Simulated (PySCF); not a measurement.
All of these have the formula C4H11ClSi2. Computed, not measured: PySCF 2.14.0, density-fitted response routines, TDDFT wB97X-D/def2-SVPD, vertical, gas phase, core orbitals frozen in the response. Geometries: PBE0-D3(BJ)/def2-SVP; one conformer of each isolated species. Triplets are in the Tamm–Dancoff approximation. 'Strongest' means the level of largest summed f among the lowest 10 singlets; it needn't be the same kind of state in each.

**Question.** Rank by computed energy of the strongest computed level, highest first.
A. `ClC[Si@@H]1CCC[SiH2]1`
B. `C=CC[SiH2][SiH2]CCl`
C. `C=C(C)[Si@H](Cl)C[SiH3]`
D. `[Si@H]1(C[Si@@H](C)C1)CCl`
E. `C[Si@H]1C[Si@@H](CCl)C1`

**Answer.** E (7.86 eV), D (7.70 eV), A (7.56 eV), C (6.82 eV), B (6.62 eV).

| SMILES | strongest (eV) | f (strongest) | HOMO (eV) | first f ≥ 0.01 (nm) | α (au) | S1 mainly |
| --- | --- | --- | --- | --- | --- | --- |
| C[Si@H]1C[Si@@H](CCl)C1 | 7.86 | 0.22 | -9.38 | 187 | 110.9 | H→L (68%) |
| C[Si@H]1C[Si@H](CCl)C1 | 7.70 | 0.04 | -9.28 | 181 | 110.1 | H→L (58%) |
| ClC[Si@@H]1CCC[SiH2]1 | 7.56 | 0.12 | -9.19 | 195 | 113.4 | H→L (77%) |
| C=C(C)[Si@H](Cl)C[SiH3] | 6.82 | 0.28 | -9.67 | 182 | 113.9 | H-1→L (86%) |
| C=CC[SiH2][SiH2]CCl | 6.62 | 0.21 | -9.12 | 187 | 118.3 | H→L (66%) |

H and L stand for HOMO and LUMO.

- `C[Si@H]1C[Si@@H](CCl)C1`: Löwdin shares by element: HOMO carbon 33% or more, silicon 27% (atoms not listed hold the other 40%); LUMO chlorine 27%, carbon 21% or more, silicon 13% or more (atoms not listed hold the other 39%).
- `C[Si@H]1C[Si@H](CCl)C1`: Löwdin shares by element: HOMO carbon 35% or more, silicon 26% (atoms not listed hold the other 38%); LUMO chlorine 33%, silicon 21%, carbon 13% or more (atoms not listed hold the other 33%).
- `ClC[Si@@H]1CCC[SiH2]1`: Löwdin shares by element: HOMO silicon 54%, carbon 23% or more (atoms not listed hold the other 24%); LUMO silicon 31%, chlorine 22%, carbon 10% or more (atoms not listed hold the other 37%).
- `C=C(C)[Si@H](Cl)C[SiH3]`: Löwdin shares by element: HOMO carbon 79% or more (atoms not listed hold the other 21%); LUMO carbon 55% or more, silicon 13% or more, chlorine 8% (atoms not listed hold the other 24%).
- `C=CC[SiH2][SiH2]CCl`: Löwdin shares by element: HOMO carbon 73% or more, silicon 8% or more (atoms not listed hold the other 19%); LUMO carbon 29% or more, chlorine 14%, silicon 11% or more (atoms not listed hold the other 46%).

Without π bonds the low states are Rydberg-like; a valence basis with one diffuse set may place them up to an eV too high.

Cost: 5 timed runs behind this (TDDFT wB97X-D/def2-SVPD; inputs of 18 atoms) took 3.8 to 5.9 min of wall time each (median 5.3 min), on one thread of Arm Neoverse V1 or Arm Neoverse V2. The hosts were shared with other jobs, which can slow a run.
